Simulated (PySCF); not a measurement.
**Removal energies of Ra⁵²⁺ from EOM-IP-GCCSD**

Reference: closed-shell Ra⁵²⁺, [Kr]; one electron is removed. Calculated with PySCF 2.14, two-component X2C-1e with screened spin-orbit coupling, an uncontracted even-tempered set (18 s from 3.4 bohr⁻², ratio 2.6; 16 p from 4.4 bohr⁻², ratio 2.6; 11 d from 4.4 bohr⁻², ratio 2.6; 5 f from 4.6 bohr⁻², ratio 2.8); frozen [Ar] 3d10; the 114 highest virtual spinors dropped; of the others 74 kept and the rest restored at second order. No Breit or QED terms. Binding energies in eV.

```
level  Koopmans
4p1/2    3396.2
4p3/2    3155.3
```

Q: How does correlation move these levels?

A: 4p1/2: second order 3396.2, EOM-CCSD 3396.1; 4p3/2: second order 3156.4, EOM-CCSD 3156.5.

For comparison, the ionisation energy of Ra⁵²⁺ is 3155 ± 4 eV (theoretical estimate listed by NIST; NIST Atomic Spectra Database, ionization energies).

Time and hardware: the PySCF run behind this took 2.7 s of wall time on one thread of Arm Neoverse V1. The host was shared with other jobs. Work shared with other runs, such as the integrals, isn't counted.
